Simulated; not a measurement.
Reactions of `[Cl][Ag]`.

Isolated molecules relaxed with PBE0-D4/def2-TZVP; ΔE leaves out vibrations. CCSD(T)/CBS is the MP2 limit (def2-TZVPP, def2-QZVPP) plus CCSD(T) − MP2 in def2-TZVPP, frozen cores. This one scheme is used for every species, atoms too. Double bonds are as drawn, so ΔE can hold a change between cis and trans. DFT in def2-TZVPP. Open shells (•) are unrestricted, without spin–orbit coupling. Spin–orbit coupling would lower the free atoms: a little for Cl. Elements past krypton have def2 core potentials. Bonds to Ag, Br, I, Mg are less sure, by a few kJ/mol each and by 10 to 20 or more in all where they break to atoms, as the def2 sets lack core-valence functions. Scalar relativity is left out up to krypton. Each species was taken in one conformer, which may not be the lowest.

```json
{"reaction": "`[Cl][Ag]` + `[SiH3][N]([SiH3])[Mg][N]([SiH3])[SiH3]` → `[SiH3][N]([SiH3])[Ag]` + `[SiH3][N]([SiH3])[Mg][Cl]`", "RPA@PBE/def2-TZVPP (kJ/mol)": "6", "MP2/CBS(def2) (kJ/mol)": "15", "B2PLYP (kJ/mol)": "5", "CCSD(T)/CBS(def2) (kJ/mol)": "21"}
{"reaction": "`[Cl][Ag]` + CH₃SH → `C[S][Ag]` + HCl", "RPA@PBE/def2-TZVPP (kJ/mol)": "30", "MP2/CBS(def2) (kJ/mol)": "30", "B2PLYP (kJ/mol)": "34", "CCSD(T)/CBS(def2) (kJ/mol)": "35"}
{"reaction": "`[Cl][Ag]` + `[SiH3]N[SiH3]` → `[SiH3][N]([SiH3])[Ag]` + HCl", "RPA@PBE/def2-TZVPP (kJ/mol)": "95", "MP2/CBS(def2) (kJ/mol)": "109", "B2PLYP (kJ/mol)": "116", "CCSD(T)/CBS(def2) (kJ/mol)": "114"}
{"reaction": "`[Cl][Ag]` + H–F → `[F][Ag]` + HCl", "RPA@PBE/def2-TZVPP (kJ/mol)": "104", "MP2/CBS(def2) (kJ/mol)": "128", "B2PLYP (kJ/mol)": "113", "CCSD(T)/CBS(def2) (kJ/mol)": "120"}
{"reaction": "`[Cl][Ag]` + HI → `[Ag][I]` + HCl", "RPA@PBE/def2-TZVPP (kJ/mol)": "-54", "MP2/CBS(def2) (kJ/mol)": "-73", "B2PLYP (kJ/mol)": "-61", "CCSD(T)/CBS(def2) (kJ/mol)": "-67"}
{"reaction": "`[Cl][Ag]` → Ag• + Cl•", "RPA@PBE/def2-TZVPP (kJ/mol)": "255", "MP2/CBS(def2) (kJ/mol)": "326", "B2PLYP (kJ/mol)": "291", "CCSD(T)/CBS(def2) (kJ/mol)": "313"}
{"reaction": "`[Cl][Ag]` + `F/C=C(/F)I` → `[Ag][I]` + `F/C=C(\\F)Cl`", "RPA@PBE/def2-TZVPP (kJ/mol)": "-42", "MP2/CBS(def2) (kJ/mol)": "-55", "B2PLYP (kJ/mol)": "-52", "CCSD(T)/CBS(def2) (kJ/mol)": "-53"}
{"reaction": "`[Cl][Ag]` + H₂ → `[AgH]` + HCl", "RPA@PBE/def2-TZVPP (kJ/mol)": "68", "MP2/CBS(def2) (kJ/mol)": "93", "B2PLYP (kJ/mol)": "80", "CCSD(T)/CBS(def2) (kJ/mol)": "87"}
{"reaction": "`[Cl][Ag]` + HBr → `[Br][Ag]` + HCl", "RPA@PBE/def2-TZVPP (kJ/mol)": "-30", "MP2/CBS(def2) (kJ/mol)": "-35", "B2PLYP (kJ/mol)": "-33", "CCSD(T)/CBS(def2) (kJ/mol)": "-34"}
```

Largest T1 diagnostic: 0.026, for `[AgH]`, so its coupled-cluster energy is less sure.

Wall times of runs on species here (2 to 19 atoms): PBE0-D4/def2-TZVPP single point (18 runs), 0.05 to 9 s each on 2 to 4 threads, plus one NVIDIA H100 GPU for one of the runs; PBE0-D4/def2-TZVP relaxation (18 runs), 0.15 to 63 s each on 2 to 4 threads, plus one NVIDIA H100 GPU for one of the runs; CCSD(T)/def2-QZVPP single point (13 runs), 0.15 to 19 s each on 2 to 4 threads, plus one NVIDIA H100 GPU for 2 of the runs; MP2/def2-QZVPP single point (5 runs), 5.5 to 20 s each on 2 to 4 threads, plus one NVIDIA H100 GPU for one of the runs. They ran on various AMD EPYC, Arm Neoverse and Intel Xeon processors (where recorded). Some hosts and some GPUs were shared with other jobs. The program was a development build.
